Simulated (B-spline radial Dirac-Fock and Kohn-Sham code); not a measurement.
The computed values come from an atomic code on a B-spline grid: configuration-average Dirac-Fock orbitals.

Q: This computed X-ray form factor belongs to an atom or ion in its tabulated ground configuration. Which?

```tsv
sin θ/λ (Å⁻¹)	f₀
0.06	7.000
0.12	6.998
0.18	6.996
0.21	6.995
0.25	6.993
0.35	6.986
0.42	6.980
1.02	6.883
1.45	6.766
```

A: Cm⁸⁹⁺, with 7 electrons in [He] 2s2 2p3. f₀ tends to the number of electrons as s goes to zero, which the first rows give only roughly, and the rate of fall reflects the nuclear charge, 96.

Q: This computed X-ray form factor belongs to an atom or ion in its tabulated ground configuration. Which?

```csv
sin θ/λ (Å⁻¹),f₀
0.05,35.948
0.1,33.907
0.2,29.368
0.3,25.158
0.4,21.934
0.5,19.391
1.6,6.209
1.8,5.656
2,5.201
```

A: Rb, with 37 electrons in [Kr] 5s1. f₀ tends to the number of electrons as s goes to zero, which the first rows give only roughly, and the rate of fall reflects the nuclear charge, 37.

Q: This computed X-ray form factor belongs to an atom or ion in its tabulated ground configuration. Which?

```
sin θ/λ (Å⁻¹)      f₀
         0.35  70.687
          0.4  67.002
          0.7  50.140
          0.9  42.540
          1.2  34.074
          1.8  23.000
            3  13.464
            4  10.267
            6   5.886
```

A: Fm¹⁰⁺, with 90 electrons in [Rn] 5f4. f₀ tends to the number of electrons as s goes to zero, which the first rows give only roughly, and the rate of fall reflects the nuclear charge, 100.
